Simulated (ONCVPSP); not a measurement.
# Which change was made? (Am, ONCV)

americium, optimised norm-conserving Vanderbilt (ONCV), made with ONCVPSP 4.0.1 (LDA (Perdew-Zunger), scalar-relativistic). Core [Xe] 4f14 5d10 5f6, reference 6s2 6p6 6d1 7s2. Waves: 6s+7s: rc 2.10 bohr, ncon 4, nbas 7, qcut 5.1 1/bohr, 2 projectors; 6p: rc 1.85 bohr, ncon 3, nbas 7, qcut 4.8 1/bohr, 2 projectors, debl 1.1 Ha; 6d: rc 3.60 bohr, ncon 4, nbas 7, qcut 5.1 1/bohr, 2 projectors, debl 2.2 Ha. Local part: polynomial inside 1.50 bohr (lpopt 5, dvloc0 0 Ha). Core correction: Teter function, fcfact 4.75, rcfact 1.5.

Cutoffs, loose and tight: the cutoffs (Ha) at which the residual kinetic energy of the hardest occupied pseudo-wave falls to 1 and 0.1 mHa per electron. They do not see the model core or the augmentation charge, which bear on the density cutoff. Test errors are all-electron minus pseudo excitation energies from the reference, over the configurations 6s2 6p6 6d1 7s1; 6s2 6p6 6d1 7s0; 6s2 6p6 6d0 7s0; 6s2 6p6 6d1 7s0 7p2; variants that change the core or the reference have their own tests. The largest error is taken over the tests solved by every variant that gives reliable tests at all, those not shown here included: 6s2 6p6 6d1 7s0; 6s2 6p6 6d1 7s0 7p2; 6s2 6p6 6d1 7s1.

The base gives: outcome: generated; cutoff, loose: 12 Ha; cutoff, tight: 47 Ha; bound ghosts: none; GHOST(+) flags above zero: s, p; largest test error (meV): -11.

**Question.** After one change the result is: outcome: generated; cutoff, loose: 14 Ha; cutoff, tight: 47 Ha; bound ghosts: s; GHOST(+) flags above zero: p; largest test error (meV): -8.8. Which change was it?
A. s: qcut 3.1
B. s: qcut 6.6
C. s: qcut 7.7

**Answer.** B. The others give: s: qcut 7.7 → outcome: failed: ERROR pspot: first pseudo wave function has node, program will stop | s: qcut 3.1 → outcome: generated; cutoff, loose: 25 Ha; cutoff, tight: 47 Ha; bound ghosts: none; GHOST(+) flags above zero: p; largest test error (meV): -17.

Run times: 4 timed runs behind this (1 unconverged or failed) lasted 0.35 to 6.2 s of wall time each, on one thread (processor not recorded).
